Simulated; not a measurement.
All-electron atom: the molybdenum ion Mo4+ in [Ar] 3d10 4s1 4p6 4d2 5s1 (not the ground configuration). Method: Dirac Kohn-Sham, revPBE, spin-unpolarised, spherical densities, point nucleus; open shells are shared between the two j in proportion to 2j + 1; computed with a radial shooting solver on a logarithmic mesh with Libxc functionals.

X-ray form factor f0, the Fourier transform of the density (f0(0) = 38):

sin(theta)/lambda (1/angstrom)  f0 (electrons)
0.05                                    37.528
0.1                                     36.231
0.15                                    34.393
0.2                                     32.319
0.25                                    30.228
0.3                                     28.241
0.4                                     24.752
0.5                                     21.931
0.6                                     19.650
0.8                                     15.998
1                                       12.936
1.25                                     9.891
1.5                                      7.841
2                                        5.822

Time and hardware: the calculation behind this needed 0.21 s of wall time on one thread of Arm Neoverse N1. The host was shared with other jobs.
